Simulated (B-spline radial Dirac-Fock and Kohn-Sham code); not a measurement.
Level of theory: Dirac-Fock (average of configuration) total-energy differences with a finite nucleus, the Breit interaction including its frequency dependence, and self-energy and vacuum-polarisation corrections; a radial B-spline solver. Free neutral atoms.

Q: Order these X-ray lines by photon energy, lowest first.
A. Es Lβ4
B. Ru Kβ1
C. Am Lγ3
D. Ag Kβ3
E. Pu Lβ2
F. Fm Lβ2

A: E (17250.9 eV), F (19861.6 eV), A (20225.5 eV), B (21653.4 eV), C (22641.8 eV), D (24907.7 eV).

Values without a named source are computed, but for edge energies of neutral atoms, which are taken from tables.
